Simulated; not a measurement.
Spin states of MoCl5 ([Cl][Mo]([Cl])([Cl])([Cl])[Cl]). Each multiplicity (2, 4) was relaxed separately from this start (or a copy with other small noise):

```xyz
6

Mo     0.0007    -0.0207    -0.0022
Cl     1.8781    -0.4174    -1.1501
Cl     0.9728    -1.0014     1.8814
Cl    -0.9878     1.0268    -1.8742
Cl    -1.5846    -1.5033     0.0047
Cl    -0.2791     1.9160     1.1405
```

Charge 0. Energies are electronic, without zero-point terms. Only these multiplicities were tried. The multiplicity alone is fixed; the spatial state is the one that the search reached.

Which multiplicity is lowest with PBE/def2-TZVP with def2 ECPs (unrestricted), and by how much?

Doublet < quartet. The doublet lies lowest; the quartet follows 36.6 kcal/mol above it.

```tsv
state	ΔE (kcal/mol)	<S²>	point group	bonding	Hessian
doublet	0.0	0.76	C2v	same bonds, trigonal bipyramidal	minimum
quartet	36.6	3.76	Cs	same bonds, five-coordinate with largest angles of 160° and 121°, with a short Cl···Cl contact of 2.65 Å	minimum
```

- doublet: distances Mo1–Cl2 2.245 Å, Mo1–Cl3 2.316 Å, Mo1–Cl4 2.316 Å, Mo1–Cl5 2.245 Å, Mo1–Cl6 2.233 Å; angles at Mo1 89, 89, 89, 89, 91, 91, 117, 122, 122, 177°.
- quartet: distances Mo1–Cl2 2.241 Å, Mo1–Cl3 2.542 Å, Mo1–Cl4 2.286 Å, Mo1–Cl5 2.328 Å, Mo1–Cl6 2.241 Å; angles at Mo1 66, 91, 91, 94, 100, 100, 113, 121, 121, 160°.

Spin–orbit coupling is left out, which matters for heavy atoms.
